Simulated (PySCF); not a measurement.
Input of a run (PBE0-D3(BJ)/def2-SVP geometry optimisation, gas phase, def2 core potentials past Kr (PySCF 2.14.0)), started from GFN2-xTB:
```
{"job": {"xc": "PBE0", "basis": "def2-SVP", "d3": "d3bj", "grid": 1, "maxiter": 40, "shake": 0.03, "kind": "geom"}, "charge": 0, "multiplicity": 1}
In     0.080720    -0.044640    -3.066280
Sb    -0.010190    -0.024770    -0.139450
C      1.063060     1.454300     0.946150
C     -1.745090     0.238330     0.928680
C      0.696600    -1.745750     0.937150
H      0.983510     1.315600     2.030740
H      0.798130     2.446470     0.707500
H      2.221770     1.398970     0.699770
H     -2.300120     1.197020     0.723730
H     -2.532390    -0.578200     0.699440
H     -1.688030     0.201100     2.034900
H      0.139900    -2.593330     0.704130
H      1.663270    -1.874710     0.699240
H      0.551300    -1.541460     2.055610
H      1.686860    -0.008450    -3.302170
H     -0.812010     1.540510    -3.260390
H     -0.825840    -1.381590    -3.338510
```

Output (energies in Eh, forces in Eh/bohr):
```
step   0  E = -551.61784748  max force = 0.080375
step   1  E = -551.64859388  max force = 0.010353
step   2  E = -551.65042544  max force = 0.005142
step   3  E = -551.65072597  max force = 0.001550
step   4  E = -551.65076395  max force = 0.001222
step   5  E = -551.65078495  max force = 0.000519
step   6  E = -551.65078741  max force = 0.000227
optimisation converged
```

Problem. Summarise the run.

Solution. The energy falls by 20.7 kcal/mol over 7 energy and gradient evaluations, the largest force component goes from 0.0804 to 2.3e-04 Eh/bohr, and the atoms move by 0.074 Å rms after alignment. The bond that changes most is In1–H15 (ends: indium bonded to Sb and 3 H; hydrogen on indium), which lengthens by 0.118 Å. Bonds longer at the end by more than 0.005 Å: 8 of 16; shorter: 6. Among the angles that change most is Sb2–C4–H11, from 118.1° to 110.0°. The energy never rose by more than 1e-6 Eh on the way. The first step brought 93 % of the lowering.

Problem. What are the final bond lengths?

Solution. In1–Sb2 2.986 Å, In1–H15 1.742 Å, In1–H16 1.742 Å, In1–H17 1.741 Å, Sb2–C3 2.150 Å, Sb2–C4 2.150 Å, Sb2–C5 2.149 Å, C3–H6 1.099 Å, C3–H7 1.099 Å, C3–H8 1.099 Å, C4–H9 1.099 Å, C4–H10 1.099 Å, C4–H11 1.099 Å, C5–H12 1.099 Å, C5–H13 1.098 Å, C5–H14 1.099 Å. Numbering counts from 1 in the input's order; the species is In(SbMe3)H3, `[H][In]([H])([H])<-[Sb]([CH3])([CH3])[CH3]`.

The run used 154 basis functions and 46 SCF cycles in all.

Not checked by PBE0-D3(BJ)/def2-SVP frequencies.

Run time: the PBE0-D3(BJ)/def2-SVP geometry optimisation behind this (17 atoms in its input) took 84 s of wall time on one thread of Arm Neoverse V2, with a peak memory of 0.63 GiB. The host was shared with other jobs, which can slow a run.
